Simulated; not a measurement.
Computed order of ionisation of gallium. At each step one electron was removed from each of the four highest sub-shells of the ion before, moves of one valence electron (up to charge 6) and the configuration listed by NIST were tried, and the lowest configuration was kept. Calculated with a radial shooting solver on a logarithmic mesh with Libxc functionals: non-relativistic Kohn-Sham, PBE, spin-polarised, spherical densities, point nucleus. Open shells are filled with parallel spins first.

species,lowest configuration found,NIST configuration,margin to the next tried (eV),IE (eV),NIST IE (eV),kind
Ga,[Ar] 3d10 4s2 4p1,same,4.751,5.906,5.999,exp.
Ga+,[Ar] 3d10 4s2,same,6.037,20.427,20.515,exp.
Ga2+,[Ar] 3d10 4s1,same,8.042,31.089,30.726,exp.
Ga3+,[Ar] 3d10,same,18.977,63.984,63.24,exp.
Ga4+,[Ar] 3d9,same,27.502,87.807,86.0,semi-emp.
Ga5+,[Ar] 3d8,same,36.902,113.75,113,theory
Ga6+,[Ar] 3d7,same,47.041,141.59,141,theory
Ga7+,[Ar] 3d6,same,80.263,171.13,170,theory
Ga8+,[Ar] 3d5,same,80.260,212.11,211,theory
Ga9+,[Ar] 3d4,same,70.116,246.35,244,theory
Ga10+,[Ar] 3d3,same,70.812,282.14,280,theory
Ga11+,[Ar] 3d2,same,71.445,319.40,319,theory
Ga12+,[Ar] 3d1,same,72.056,358.01,356,theory
Ga13+,[Ar],same,72.704,471.31,471,semi-emp.

Reference values: NIST Atomic Spectra Database (exp. = measured, semi-emp. = semi-empirical, theory = theoretical value adopted there). Open shells are spherical and high-spin; term and fine-structure splittings are not resolved.

Cost: 15 timed runs behind this needed 0.08 to 5.8 s of wall time each (median 0.12 s), on one thread (processor not recorded).
